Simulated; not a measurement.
Cost and result up the ladder for SiH2Me(NHtBu) (C5H15NSi) (22 atoms). Total charge 0; singlet. Geometry: PBE-D4/def2-SVP.

```xyz
22

C     0.314    3.181   -0.960
C     0.113   -1.011    0.215
C    -1.365   -1.372   -0.006
C     1.005   -2.023   -0.528
C     0.435   -1.043    1.725
N     0.369    0.327   -0.347
Si   -0.696    1.718   -0.329
H    -1.885    1.487   -1.226
H    -1.263    2.066    1.035
H    -0.322    4.087   -1.035
H     0.731    2.970   -1.965
H     1.155    3.417   -0.275
H     1.365    0.566   -0.310
H    -1.579   -2.388    0.380
H    -2.038   -0.667    0.528
H    -1.622   -1.344   -1.084
H     0.785   -2.006   -1.614
H     0.852   -3.054   -0.149
H     2.079   -1.773   -0.393
H    -0.197   -0.316    2.275
H     1.497   -0.773    1.902
H     0.265   -2.049    2.162
```

The program on 4 threads of Intel Xeon 6975P-C on a shared host. Times are rough, and most runs start from the orbitals of an earlier one. ωB97X-V/def2-TZVP serves as the yardstick here, not as an exact answer. Differences are given only for rows in sets of like size (and for xTB, whose basis is part of the method), since another set adds its own error. Binding counts from free atoms at the same level (C triplet, N quartet, Si triplet, H doublet; other spins of the atoms weren't run), without zero-point energy or a counterpoise term.

Correlated methods freeze 11 core orbitals. Another isomer (singlet) lies 0.78 eV lower at PBE0-D4/def2-TZVP; other spin states weren't run for this one.

Correlated methods converge slowly with the basis.

```json
{"level": "HF/STO-3G", "functions": "54", "wall time": "0.2 s", "binding energy per atom (eV)": "3.68", "difference from ωB97X-V/def2-TZVP (eV)": "–"}
{"level": "PBE-D4/def2-SVP", "functions": "177", "wall time": "1.1 s", "binding energy per atom (eV)": "4.01", "difference from ωB97X-V/def2-TZVP (eV)": "–"}
{"level": "PBE0-D4/def2-SVP", "functions": "177", "wall time": "1.6 s", "binding energy per atom (eV)": "3.97", "difference from ωB97X-V/def2-TZVP (eV)": "–"}
{"level": "revPBE-D4/def2-TZVP", "functions": "313", "wall time": "2.1 s", "binding energy per atom (eV)": "3.91", "difference from ωB97X-V/def2-TZVP (eV)": "-0.03"}
{"level": "PBE-D4/def2-TZVP (with forces)", "functions": "313", "wall time": "2.8 s", "binding energy per atom (eV)": "3.98", "difference from ωB97X-V/def2-TZVP (eV)": "0.04"}
{"level": "r2SCAN-D4/def2-TZVP", "functions": "313", "wall time": "3.6 s", "binding energy per atom (eV)": "3.93", "difference from ωB97X-V/def2-TZVP (eV)": "-0.01"}
{"level": "PBE0-D4/def2-TZVP", "functions": "313", "wall time": "4 s", "binding energy per atom (eV)": "3.94", "difference from ωB97X-V/def2-TZVP (eV)": "0.00"}
{"level": "MP2/def2-TZVP", "functions": "313", "wall time": "4.2 s", "binding energy per atom (eV)": "3.82", "difference from ωB97X-V/def2-TZVP (eV)": "-0.13"}
{"level": "ωB97X-V/def2-TZVP", "functions": "313", "wall time": "8 s", "binding energy per atom (eV)": "3.94", "difference from ωB97X-V/def2-TZVP (eV)": "0.00"}
```
